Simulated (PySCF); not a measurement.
Job file and geometry (Å, from PBE0-D3(BJ)/def2-SVP) of an NMR shielding run on SMILES [Cl][Zn-2]([Cl])([Cl])[Cl], [Cl₄Zn]2-, GIAO wB97X-D/pcSseg-2 NMR shielding, non-relativistic, gas phase (PySCF 2.14.0, density-fitted response routines); density fitting, a coarse starting grid and PySCF grid level 2 are the driver's defaults:

```
$ OMP_NUM_THREADS=1 python probes_run.py task.json out

{"job": {"kind": "nmr", "xc": "wB97X-D", "basis": "pcSseg-2", "pop": false}, "charge": -2, "multiplicity": 1}
Cl    -1.872041    -0.370904    -1.339636
Zn     0.018723    -0.019860    -0.019098
Cl     0.041263     2.193790     0.719224
Cl     1.954328    -0.419394    -1.256056
Cl    -0.050173    -1.488412     1.799076
```

Q: What does the program print?

A: 
```
coarse grid: 32704 points
cycle   1  E = -3620.4910880782  dE = -6.151e-01  |g| = 1.084e+00  |ddm| = 1.809e+00
cycle   2  E = -3620.4727426005  dE =  1.835e-02  |g| = 1.601e+00  |ddm| = 1.190e+00
cycle   3  E = -3620.6429045307  dE = -1.702e-01  |g| = 1.780e-01  |ddm| = 4.076e-01
cycle   4  E = -3620.6470832226  dE = -4.179e-03  |g| = 4.233e-02  |ddm| = 1.498e-01
cycle   5  E = -3620.6473030273  dE = -2.198e-04  |g| = 5.755e-03  |ddm| = 3.377e-02
cycle   6  E = -3620.6473198441  dE = -1.682e-05  |g| = 2.281e-03  |ddm| = 1.564e-02
cycle   7  E = -3620.6473211560  dE = -1.312e-06  |g| = 6.287e-04  |ddm| = 2.863e-03
final grid: 60024 points
cycle   8  E = -3620.6461822481  dE = -2.711e-06  |g| = 1.463e-03  |ddm| = 4.161e-03
cycle   9  E = -3620.6461823678  dE = -1.197e-07  |g| = 1.229e-03  |ddm| = 1.523e-03
cycle  10  E = -3620.6461824864  dE = -1.186e-07  |g| = 4.312e-04  |ddm| = 5.696e-04
cycle  11  E = -3620.6461824970  dE = -1.065e-08  |g| = 3.228e-05  |ddm| = 1.061e-04
cycle  12  E = -3620.6461824972  dE = -1.401e-10  |g| = 3.415e-06  |ddm| = 3.124e-05
converged SCF energy = -3620.6461824972

GIAO shielding tensors (ppm)
atom      isotropic    diamagn.    paramagn.     s11        s22        s33       span
  0 Cl    1049.145    1149.018     -99.874   1019.154   1022.052   1106.227     87.073
  1 Zn    1598.054    2521.497    -923.443   1593.414   1599.095   1601.654      8.240
  2 Cl    1049.399    1149.024     -99.625   1019.602   1022.173   1106.420     86.818
  3 Cl    1049.143    1149.007     -99.864   1019.269   1022.035   1106.124     86.855
  4 Cl    1049.409    1149.015     -99.606   1019.336   1022.118   1106.773     87.436
```

Q: Turn these shieldings into chemical shifts. δ = σ(ref) − σ, references computed at the same level: ³⁵Cl (σref 935.79) against HCl.

A: Averaging equivalent atoms: Cl 0/2/3/4: -113 ppm. No reference was computed at this level for Zn. 

Size and cost of the density-fitted run: 245 basis functions, 37 s wall time on 1 thread of an Arm Neoverse V1, shared host; peak memory 1.1 GiB.
